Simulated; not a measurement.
Reaction (redistribution): `[NH2][ZnH]` + `[NH2][Ga]([Cl])[O][SiH3]` → `[SiH3][O][ZnH]` + `[NH2][Ga]([NH2])[Cl]`

Gas-phase electronic energies from the program, PBE0-D4/def2-TZVP geometries. CCSD(T)/CBS adds triple-zeta CCSD(T) − MP2 to the extrapolated MP2 energy (def2 sets, frozen cores). Functionals use def2-TZVPP. For Ga outer-core shells are correlated without core-valence functions, which leaves a few kJ/mol of doubt a bond. Scalar relativity is left out up to krypton. One conformer a species, not always the lowest.

`[NH2][ZnH]`:

Cartesian coordinates in Å:
```
N -0.608 -0.507 -0.268
Zn 0.800 0.577 0.111
H -1.537 -0.120 -0.336
H -0.669 -1.420 0.157
H 2.013 1.471 0.335
```

`[NH2][Ga]([Cl])[O][SiH3]`:

```xyz
10

N     0.208    0.896    2.440
Ga   -0.095   -0.189    1.046
Cl   -0.656   -2.227    1.316
O     0.140    0.399   -0.604
Si    0.045   -0.217   -2.116
H     0.341    1.886    2.322
H    -0.041    0.641    3.379
H     0.370    0.869   -3.076
H     1.010   -1.335   -2.302
H    -1.324   -0.725   -2.404
```

`[SiH3][O][ZnH]`:

```xyz
7

Si    0.671    0.215    0.909
O    -0.567    0.191   -0.131
Zn   -1.324   -0.332   -1.635
H     1.140   -1.163    1.238
H     0.257    0.878    2.176
H     1.836    0.964    0.352
H    -2.014   -0.752   -2.909
```

`[NH2][Ga]([NH2])[Cl]`:

Cartesian coordinates in Å:
```
N -1.591 0.431 0.060
Ga -0.021 -0.458 -0.044
N 1.623 0.291 0.010
Cl -0.117 -2.590 -0.251
H -2.442 -0.077 0.235
H -1.644 1.375 0.403
H 1.764 1.275 -0.146
H 2.427 -0.248 -0.266
```

```json
{"level": "ωB97M-V", "ΔE (kJ/mol)": "-20.0"}
{"level": "B2PLYP", "ΔE (kJ/mol)": "-20.3"}
{"level": "HF/def2-TZVPP", "ΔE (kJ/mol)": "-27.2"}
{"level": "HF/def2-QZVPP", "ΔE (kJ/mol)": "-28.4"}
```

(1) What does CCSD(T)/CBS give? (Best estimate.)

(2) What do rigid-rotor, harmonic-oscillator terms from PBE0-D4/def2-TZVP frequencies (298.15 K, 1 bar) make of the CCSD(T)/CBS value? (Estimate.)

Largest T1 diagnostic among the species: 0.016.

Results:

(1) The calculation gave: -23.4 kJ/mol. The listed levels differ from it by 3.4, 3.1, -3.8, -5.0 kJ/mol.

(2) The program gave: ΔZPE = +1.9 kJ/mol, ΔH = -22.4 kJ/mol, ΔS = 0 J/(mol·K), ΔG = -22.4 kJ/mol. Modes under 50 cm⁻¹ make the entropy rough.

At CCSD(T), def2-SVP lies −8.4 kJ/mol from the extrapolated value and def2-TZVPP +4.0 kJ/mol. In def2-TZVPP, CCSD(T) changes the Hartree–Fock value by +7.8 kJ/mol (the triples alone add +1.7 kJ/mol) and MP2 by +8.9 kJ/mol.

Wall times of runs on species here (5 to 10 atoms): PBE0-D4/def2-TZVPP single point (4 runs), 1.2 to 10 s each on 2 to 4 threads; B97M-V/def2-TZVPP single point (4 runs), 2.9 to 17 s each on 2 to 4 threads; CCSD(T)/def2-SVP single point (2 runs), 3.5 to 16 s each on 2 to 4 threads; MP2/def2-QZVPP single point (2 runs), 7 to 14 s each on 2 to 4 threads, plus one NVIDIA H100 GPU for one of the runs; CCSD(T)/def2-TZVPP single point (2 runs), 5.5 to 78 s each on 2 to 4 threads, plus one NVIDIA H100 GPU for one of the runs; PBE0-D4/def2-TZVP vibrational analysis (4 runs), 24 to 90 s each on 2 to 4 threads, plus one NVIDIA H100 GPU for one of the runs. The processor was Arm Neoverse V1 (where recorded). Some hosts and some GPUs were shared with other jobs. The program was a development build.
